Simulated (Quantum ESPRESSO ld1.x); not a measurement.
Values are calculated unless marked as measured or tabulated.
Pa27+, 64 electrons, occupied as [Kr] 4d10 4f14 5s2 5p2. Code: ld1.x of Quantum ESPRESSO 7.5. Model: scalar-relativistic Kohn-Sham, LDA (Slater exchange, VWN5 correlation), spin-polarised, spherical densities, point nucleus; open shells are filled with parallel spins first. Some entries of the table are withheld. Estimate them.

orbital,occ.,eigenvalue (hartree),<1/r> (bohr^-1)
1s up,1,-4178.56,120.6
1s down,1,-4178.53,120.6
2s up,1,-799.665,28.40
2s down,1,-799.650,28.40
2p up,3,-671.131,23.82
2p down,3,-671.111,23.82
3s up,1,-220.356,10.48
3s down,1,-220.340,10.48
3p up,3,-184.571,9.192
3p down,3,-184.553,9.192
3d up,5,-153.150,8.544
3d down,5,-153.133,8.544
4s up,1,-74.3188,4.598
4s down,1,-74.2909,4.599
4p up,3,-62.5249,4.063
4p down,3,-62.4933,4.064
4d up,5,(1),3.688
4d down,5,(2),3.691
4f up,7,-37.8320,3.369
4f down,7,-37.7936,3.373
5s up,1,-33.9495,2.239
5s down,1,-33.7854,2.245
5p up,2,-29.7487,(3)
5p down,0,-29.5712,(4)

Answer. 
(1) 4d up eigenvalue (hartree): -50.5499
(2) 4d down eigenvalue (hartree): -50.5138
(3) 5p up <1/r> (bohr^-1): 2.014
(4) 5p down <1/r> (bohr^-1): 2.017

The calculation behind this took 0.85 s of wall time on one thread (processor not recorded).
